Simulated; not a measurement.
Values are calculated unless marked as measured or tabulated.
Am IV, configuration [Rn] 5f5.5 6d0.5 (fractional occupations, a model configuration).

Level of theory: scalar-relativistic Kohn-Sham, r2SCAN, spin-unpolarised, spherical densities, finite nucleus; meta-GGA in the generalised Kohn-Sham scheme; Fermi nuclear charge, rms radius 5.9048 fm (a radial shooting solver on a logarithmic mesh with Libxc functionals).

Energy parts (hartree):
| part | energy |
|---|---|
| total | -30368.0333 |
| kinetic | 36162.7686 |
| electron-nucleus | -77182.8197 |
| Hartree | 11151.4824 |
| exchange-correlation | -499.4646 |

Orbitals (lengths in bohr, moments of r in powers of bohr; r(90%) holds 90 % of the orbital's charge):
| orbital | occ. | eigenvalue (hartree) | r(90%) |
|---|---|---|---|
| 1s | 2 | -4614.580 | 0.0242 |
| 2s | 2 | -875.8747 | 0.0854 |
| 2p | 6 | -719.8047 | 0.0840 |
| 3s | 2 | -224.8475 | 0.207 |
| 3p | 6 | -181.7085 | 0.218 |
| 3d | 10 | -145.9261 | 0.206 |
| 4s | 2 | -59.51359 | 0.434 |
| 4p | 6 | -45.39148 | 0.474 |
| 4d | 10 | -31.71445 | 0.503 |
| 4f | 14 | -17.47853 | 0.515 |
| 5s | 2 | -14.28078 | 0.885 |
| 5p | 6 | -9.85537 | 1.00 |
| 5d | 10 | -5.29483 | 1.19 |
| 5f | 5.5 | -1.14925 | 1.93 |
| 6s | 2 | -2.95825 | 1.94 |
| 6p | 6 | -1.86656 | 2.38 |
| 6d | 0.5 | -0.85404 | 3.50 |

The highest occupied level is 6d at -23.240 eV. Summed over all electrons, <r^2> = 52.23 bohr^2, which gives a Langevin (diamagnetic) susceptibility term of -41.4 x 10^-6 cm^3/mol.

Time and hardware: the run behind this needed 0.23 s of wall time on one thread (processor not recorded).
